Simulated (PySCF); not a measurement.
# Telling isomers of C6H10OSi apart by NMR

All values are calculated (PySCF 2.14.0 with density-fitted response routines): GIAO PBE0/pcSseg-1 shieldings, GFN2-xTB structure. Single conformer, non-relativistic Hamiltonian, gas phase, averaged over atoms made equivalent by symmetry, fast rotation or ring inversion.

Scale: TMS for ¹H (31.72 ppm), ¹³C (186.93 ppm) (reference shieldings calculated alike). Where no couplings were computed, multiplicities follow the n + 1 count of equivalent neighbours, and m marks all less simple cases (inequivalent or close neighbours, rings, F or P nearby). Shifts are as computed. Against solution values, carbons near 30 ppm lie about +3 ppm off and those near 130 ppm about +5 ppm. Of 1211 compounds with measured shifts, 218 miss one by over three times the rms of a fit or turn the order of signals round; such compounds aren't used in these exercises. OH and NH positions are gas-phase values without hydrogen bonding to other molecules.

(1) Tabulate the signals of `C=C(C#C[SiH2]C)CO`, `COC1=CC(C)=C[SiH2]1`, `CCc1coc([SiH3])c1` and their relative energies.

(2) What is the quickest way to tell COC1=CC(C)=C[SiH2]1 from CCc1coc([SiH3])c1?

(3) What is the quickest way to tell C=C(C#C[SiH2]C)CO from CCc1coc([SiH3])c1?

(4) What is the quickest way to tell C=C(C#C[SiH2]C)CO from COC1=CC(C)=C[SiH2]1?

Results:

(1) 
| SMILES | carbon types | δC | δH | E rel. (kcal/mol) |
| --- | --- | --- | --- | --- |
| C=C(C#C[SiH2]C)CO | 3×C 2×CH2 1×CH3 | 140.1, 131.3, 113.0, 101.4, 71.1, -4.7 | 5.87 (m, 1H), 5.82 (m, 1H), 4.56 (q, 2H), 4.34 (s, 2H), 1.22 (br s, 1H), 0.37 (t, 3H) | 33.8 |
| COC1=CC(C)=C[SiH2]1 | 2×C 2×CH 2×CH3 | 183.0, 168.2, 117.8, 108.0, 58.1, 26.3 | 5.51 (s, 1H), 4.92 (t, 1H), 4.58 (m, 2H), 3.76 (s, 3H), 2.08 (s, 3H) | 15.0 |
| CCc1coc([SiH3])c1 | 2×C 2×CH 1×CH2 1×CH3 | 153.2, 151.2, 135.8, 131.9, 22.9, 22.0 | 7.73 (m, 1H), 6.97 (m, 1H), 4.43 (s, 3H), 2.57 (q, 2H), 1.20 (t, 3H) | 0.0 |

Energies are electronic energies at PBE0/pcSseg-1 on these geometries, without zero-point or thermal terms, each for the one conformer computed, which needn't be the lowest.

(2) Both give the same number of carbon signals, but DEPT or the intensities differ. The first has a methyl carbon bonded to O (CH3) at 58.1 ppm, the second an sp3 CH2 on an aromatic ring at 22.9 ppm. Their most deshielded carbons lie at 183.0 and 153.2 ppm. In the proton spectra the most deshielded non-exchanging signals are 5.51 (s, 1H) and 7.73 (m, 1H).

(3) Both give the same number of carbon signals, but DEPT or the intensities differ. The first has a terminal =CH2 carbon at 131.3 ppm, the second an aromatic CH next to the ring oxygen at 151.2 ppm. Their most deshielded carbons lie at 140.1 and 153.2 ppm. In the proton spectra the most deshielded non-exchanging signals are 5.87 (m, 1H) and 7.73 (m, 1H).

(4) Both give the same number of carbon signals, but DEPT or the intensities differ. The first has a terminal =CH2 carbon at 131.3 ppm, the second a β carbon of an enol-ether or enamine type C=C (CH) at 117.8 ppm. Their most deshielded carbons lie at 140.1 and 183.0 ppm.

Cost: 3 timed runs behind this (PBE0/pcSseg-1 NMR shielding; inputs of 18 atoms) needed 23 to 38 s of wall time each, on one thread of AMD EPYC 9R14 or Arm Neoverse V2. The hosts were shared with other jobs, which can slow a run.
